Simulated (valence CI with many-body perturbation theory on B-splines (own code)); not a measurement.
# Level structure of Lr31+

Method: configuration interaction combined with many-body perturbation theory (CI+MBPT): four valence electrons over a frozen Dirac-Fock core [Xe] 4f14, a basis of 7 s, 7 p, 8 d, 6 f, 4 g, 1 h functions for each j, with the one-electron correlation potential Σ1 (screened to all orders), the two-electron term Σ2, the three-electron term Σ3, Breit, model QED; selected single and double excitations, second order for the rest, scaled by the run's own slope (own B-spline code, finite nucleus).

No measured spectrum was set against this ion. As an estimate, large intervals hold to a few tenths of a per cent, small ones and those within an open d or f shell to about a per cent. Only levels of the ground parity were solved; by the run's estimate the other parity begins above the list, which can be wrong where configurations are misplaced.

Levels 1 to 31 of 31, with energies above the lowest level, (5d3/2^4) J=0. "Leading %" is the weight of the configuration and term that name the level; weights of strongly mixed levels are sums over their largest components and can fall short, so below about 35 % the name and the second component can differ from the true leading terms, or belong to a minority configuration. In the jj column 3d3/2^4 stands for four electrons in 3d with j = 3/2. Lifetimes count E1, E2, E3, M1 and M2 decay at the calculated energies, and are blank where another channel may lead or the interval is too uncertain; long ones can be off by a factor of two.

```tsv
No.	Configuration	Term	J	E (cm⁻¹)	Leading %	Lifetime	Second component	Leading jj
1	5d4	3P	0	0	60		25 % 5d4 5D	5d3/2^4 (99 %)
2	5d4	5D	1	165780	56	9.05 μs	44 % 5d4 3P	5d3/2^3 5d5/2 (99 %)
3	5d4	3F	4	195100	28		25 % 5d4 1G	5d3/2^3 5d5/2 (99 %)
4	5d4	5D	2	199930	30	1.16 ms	19 % 5d4 3D	5d3/2^3 5d5/2 (96 %)
5	5d4	3F	3	206930	31	61.8 ms	20 % 5d4 3G	5d3/2^3 5d5/2 (97 %)
6	5d4	5D	2	351970	56	5.27 μs	13 % 5d4 3P	5d3/2^2 5d5/2^2 (97 %)
7	5d4	5D	0	352040	67	3.82 μs	23 % 5d4 1S	5d3/2^2 5d5/2^2 (98 %)
8	5d4	3H	4	360400	40	8.94 μs	34 % 5d4 5D	5d3/2^2 5d5/2^2 (99 %)
9	5d4	5D	3	362540	49	9.00 μs	29 % 5d4 3G	5d3/2^2 5d5/2^2 (96 %)
10	5d4	3H	5	373500	66	17.9 μs	34 % 5d4 3G	5d3/2^2 5d5/2^2 (100 %)
11	5d4	3D	1	382010	44	9.39 μs	39 % 5d4 3P	5d3/2^2 5d5/2^2 (98 %)
12	5d4	1I	6	382280	55	13.9 ms	45 % 5d4 3H	5d3/2^2 5d5/2^2 (100 %)
13	5d4	3F	3	389260	45	13.7 μs	21 % 5d4 3D	5d3/2^2 5d5/2^2 (98 %)
14	5d4	3G	4	392780	52	42.4 μs	40 % 5d4 1G	5d3/2^2 5d5/2^2 (99 %)
15	5d4	3F	2	394770	34	28.6 μs	29 % 5d4 3P	5d3/2^2 5d5/2^2 (98 %)
16	5d4	3F	2	422490	52	7.57 μs	28 % 5d4 3P	5d3/2^2 5d5/2^2 (98 %)
17	5d4	3F	4	432710	64	27.5 μs	29 % 5d4 1G	5d3/2^2 5d5/2^2 (98 %)
18	5d4	1D	2	459620	47	110 μs	26 % 5d4 3P	5d3/2^2 5d5/2^2 (96 %)
19	5d4	1S	0	495570	50	23.0 μs	49 % 5d4 3P	5d3/2^2 5d5/2^2 (92 %)
20	5d4	5D	4	547230	41	4.26 μs	23 % 5d4 3H	5d3/2 5d5/2^3 (98 %)
21	5d4	3F	3	549050	40	3.81 μs	33 % 5d4 5D	5d3/2 5d5/2^3 (98 %)
22	5d4	3D	1	559910	46	3.10 μs	29 % 5d4 3P	5d3/2 5d5/2^3 (98 %)
23	5d4	3G	5	565150	66	7.64 μs	34 % 5d4 3H	5d3/2 5d5/2^3 (100 %)
24	5d4	3H	6	568000	55	9.12 μs	45 % 5d4 1I	5d3/2 5d5/2^3 (99 %)
25	5d4	3F	2	580800	45	4.87 μs	37 % 5d4 3P	5d3/2 5d5/2^3 (98 %)
26	5d4	3D	3	585790	36	6.45 μs	30 % 5d4 1F	5d3/2 5d5/2^3 (99 %)
27	5d4	1S	0	601060	71	8.21 μs	24 % 5d4 3P	5d3/2 5d5/2^3 (90 %)
28	5d4	3P	1	615190	87	5.41 μs	10 % 5d4 3D	5d3/2 5d5/2^3 (99 %)
29	5d4	3F	3	616730	63	7.56 μs	33 % 5d4 1F	5d3/2 5d5/2^3 (99 %)
30	5d4	1G	4	619820	63	6.87 μs	24 % 5d4 3F	5d3/2 5d5/2^3 (98 %)
31	5d4	1D	2	625660	56	7.48 μs	27 % 5d4 3P	5d3/2 5d5/2^3 (94 %)
```

The ionisation energy to 5d3 4F_3/2 of the next ion comes out as 985.71 eV (NIST: 985 ± 4 eV (theoretical)). All 31 levels together are meant to be complete up to 650700 cm⁻¹.

Timing: the calculation behind this took 77 s on one thread of Arm Neoverse V1. The host was shared with other jobs.
